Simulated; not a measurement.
`CC(O)(F)BCl` + `BN` → `BNC` + `OC(F)BCl`  (substitution at a C–C bond)

Calculated with an electronic-structure code (gas phase, PBE0-D4/def2-TZVP geometries, no zero-point term in ΔE). CBS: MP2 limit from def2 TZ/QZ plus the TZ coupled-cluster correction, frozen cores. This one scheme is used for every species. DFT in def2-TZVPP. B3LYP here is the variant with VWN-RPA as its local correlation; programs differ in this. One conformer a species, not always the lowest.

`CC(O)(F)BCl`:

Z-matrix (Å, degrees):
```
C
C 1 1.518
H 1 1.091 2 111.2
H 1 1.091 2 110.3 3 -121.4
H 1 1.095 2 108.9 3 118.8
O 2 1.378 1 112.7 3 -179.3
F 2 1.405 1 106.4 3 -60.4
B 2 1.590 1 110.2 3 56.1
H 6 0.964 2 108.8 1 47.5
Cl 8 1.729 2 120.4 1 88.6
H 8 1.190 2 120.6 1 -87.0
```

`BN`:

```xyz
6

B     0.159   -0.634   -0.197
N    -0.164    0.652    0.202
H     1.112   -0.801   -0.901
H    -0.523   -1.545    0.174
H    -0.950    0.865    0.793
H     0.364    1.463   -0.071
```

`BNC`:

Z-matrix (Å, degrees):
```
C
N 1 1.444
H 1 1.090 2 109.0
H 1 1.094 2 111.6 3 119.5
H 1 1.094 2 111.6 3 -119.5
B 2 1.383 1 126.9 3 0.1
H 2 1.008 1 113.9 3 -179.9
H 6 1.197 2 118.8 1 180.0
H 6 1.199 2 118.9 1 -0.0
```

`OC(F)BCl`:

Z-matrix (Å, degrees):
```
C
F 1 1.399
B 1 1.589 2 107.0
O 1 1.377 2 110.4 3 116.5
H 1 1.097 2 105.2 3 -122.5
Cl 3 1.732 1 119.9 2 -120.5
H 3 1.189 1 120.8 2 59.3
H 4 0.962 1 109.9 2 77.4
```

```
         level  ΔE (kJ/mol)
        PBE-D4         46.9
      B3LYP-D4         47.5
MP2/def2-TZVPP         55.1
 MP2/CBS(def2)         56.3
```

Question: What does CCSD(T)/CBS give? (Estimate.)

Answer: Computed: +53.2 kJ/mol. The listed levels differ from it by -6.3, -5.7, 1.9, 3.1 kJ/mol.

Largest T1 diagnostic among the species: 0.013.

From PBE to PBE0 (25 % exact exchange), in def2-TZVPP and without D4, ΔE moves by +3.8 kJ/mol. In def2-TZVPP, CCSD(T) changes the Hartree–Fock value by +7.2 kJ/mol (the triples alone add +1.1 kJ/mol) and MP2 changes it by +10.3 kJ/mol.

CCSD(T)/CBS has its own doubt, a few kJ/mol and more with outer-core shells, so smaller differences from it don't rank the levels.

Wall-clock times of runs on species here (6 to 11 atoms): PBE-D4/def2-TZVPP single point (4 runs), 0.7 to 3.3 s each; PBE0-D4/def2-TZVPP single point (4 runs), 0.65 to 4 s each; B3LYP-D4/def2-TZVPP single point (4 runs), 0.8 to 6 s each; PBE0-D4/def2-TZVP vibrational analysis (3 runs), 9 s to 2 min each; PBE0-D4/def2-TZVP relaxation (4 runs), 3.3 s to 1.8 min each; CCSD(T)/def2-TZVPP single point (4 runs), 2.1 s to 5.5 min each. They ran on 2 to 4 threads of Arm Neoverse V1 or Arm Neoverse V2 (where recorded). Some hosts were shared, so the times are rough. The program was a development build.
